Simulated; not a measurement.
Question: Valence configurations of neutral darmstadtium (all share [Rn]). All-electron calculation, Dirac Kohn-Sham, LDA (Slater exchange, Perdew-Wang correlation), spin-unpolarised, spherical densities, finite nucleus; open shells are shared between the two j in proportion to 2j + 1; Fermi nuclear charge, rms radius 6.05 fm (estimated from 0.836 A^(1/3) + 0.57 fm). Program: a radial shooting solver on a logarithmic mesh with Libxc functionals. Order these by energy: 5f14 6d9 7s1; 5f14 6d8.5 7s1.5; 5f13 6d10 7s1; 5f12 6d10 7s2; 5f14 6d9 7p1; 5f14 6d7 7s1 7p2; 5f14 6d8 7s2; 5f14 6d8.5 7s0.5 7p1; 5f14 6d9 7s0.5 7p0.5; 5f14 6d9.5 7s0.5.

Answer: From the lowest, in eV above it: 5f14 6d8 7s2 0.000; 5f14 6d8.5 7s1.5 0.942; 5f14 6d9 7s1 1.988; 5f14 6d9.5 7s0.5 3.130; 5f14 6d9 7s0.5 7p0.5 5.519; 5f14 6d8.5 7s0.5 7p1 8.312; 5f14 6d9 7p1 9.191; 5f14 6d7 7s1 7p2 14.814; 5f13 6d10 7s1 53.475; 5f12 6d10 7s2 109.52. A standard periodic table (an extrapolation for this element) lists [Rn] 5f14 6d9 7s1 as the ground configuration; this level of theory puts 5f14 6d8 7s2 lower, by 1.988 eV. The energies are those of spherical spin-averaged densities, not of single terms.

Run times: 10 timed runs behind this needed 0.22 to 0.25 s of wall time each (median 0.23 s), on one thread (processor not recorded).
